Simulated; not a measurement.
All-electron atom: the hassium ion Hs+ in [Rn] 5f14 6d5 7s2.

Method: Dirac Kohn-Sham, PBE, spin-unpolarised, spherical densities, point nucleus; open shells fill j = l - 1/2 first; computed with a radial shooting solver on a logarithmic mesh with Libxc functionals.

Energy parts (hartree):
part                        energy
total                  -42964.6870
kinetic                 60014.3306
electron-nucleus      -117782.7695
Hartree                 15458.1724
exchange-correlation     -654.4205

Orbitals (lengths in bohr, moments of r in powers of bohr):
orbital,occ.,eigenvalue (hartree),<r^2>
1s1/2,2,-6412.961,0.0001581
2s1/2,2,-1280.358,0.002267
2p1/2,2,-1238.857,0.001494
2p3/2,4,-913.0001,0.002648
3s1/2,2,-339.3092,0.01492
3p1/2,2,-320.8658,0.01317
3p3/2,4,-242.6963,0.01917
3d3/2,4,-216.2474,0.01409
3d5/2,6,-202.3530,0.01562
4s1/2,2,-94.89160,0.06739
4p1/2,2,-86.29673,0.06600
4p3/2,4,-64.35978,0.09056
4d3/2,4,-51.64465,0.08660
4d5/2,6,-47.98596,0.09371
4f5/2,6,-31.26079,0.08152
4f7/2,8,-30.20165,0.08468
5s1/2,2,-23.75774,0.2653
5p1/2,2,-20.07254,0.2787
5p3/2,4,-13.99587,0.3810
5d3/2,4,-8.81637,0.4398
5d5/2,6,-7.94416,0.4779
6s1/2,2,-4.17988,1.172
6p1/2,2,-2.95537,1.387
5f5/2,6,-1.97538,0.7406
6p3/2,4,-1.82984,2.084
5f7/2,8,-1.81064,0.7810
7s1/2,2,-0.57051,7.673
6d3/2,4,-0.54838,4.186
6d5/2,1,-0.47181,4.861

The highest occupied level is 6d5/2 at -12.839 eV. For comparison, the ionisation energy in NIST's Atomic Spectra Database is 18.2 eV (semi-empirical). In exact Kohn-Sham theory the highest level is minus the ionisation energy, but local and semilocal functionals leave it too shallow, through self-interaction and a potential that decays too fast; potentials with the right tail come closer. Summed over all electrons, <r^2> = 71.34 bohr^2, which gives a Langevin (diamagnetic) susceptibility term of -56.5 x 10^-6 cm^3/mol. The density falls to 0.001 e/bohr^3 at r = 4.30 bohr.

Beside tabulated values, note that spin-unpolarised runs miss the spin-polarisation part of the exchange energy of open shells.

The calculation behind this needed 0.18 s on one thread (processor not recorded).
